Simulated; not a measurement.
The numbers below are computed, except where a source is named.
Species: Fl-. Configuration: [Rn] 5f14 6d10 7s2 7p3. Code: a radial shooting solver on a logarithmic mesh with Libxc functionals. Model: scalar-relativistic Kohn-Sham, PBEsol, spin-unpolarised, spherical densities, point nucleus; hard spherical wall at 15 bohr.

Normalised radial functions P(r) = r R(r), r in bohr:

```
   r/bohr * 6s, o 6d (the largest magnitude, 1.28, reaches the edge; | marks zero, & curves that meet)
  0.00141                             o   *
 0.001958                             o   *
  0.00274                             o   *
 0.003803                             o   *
 0.005279                             o  *
 0.007388                             o *
  0.01026                            *o
  0.01435                         *   |o
  0.01992                       *     |o
  0.02765                       *     | o
   0.0387                           * |   o
  0.05372                             |    &
  0.07517                             |    o   *
   0.1044                             | o*
   0.1449                    *    o   |
   0.2027                    * o      |
   0.2814                            o|        *
   0.3938                             |       o      *
   0.5466                      *      |       o
   0.7589  *                     o    |
    1.062       *    o                |
    1.474          o          *       |
    2.063                 o          *|
    2.864                        o    *
    3.975                           o *
    5.563                             &
    7.722                             &
    10.81                             &
       15                             &
```

6s: eigenvalue -159.83 eV, 5 radial nodes at r = 0.00949, 0.0426, 0.112, 0.243, 0.504 bohr, <r> = 0.877 bohr, 90 % of the charge inside 1.23 bohr. 6d: eigenvalue -11.909 eV, 3 radial nodes at r = 0.116, 0.293, 0.682 bohr, <r> = 1.55 bohr, 90 % of the charge inside 2.31 bohr.

Timing: the run behind this took 0.29 s of wall time on one thread (processor not recorded).
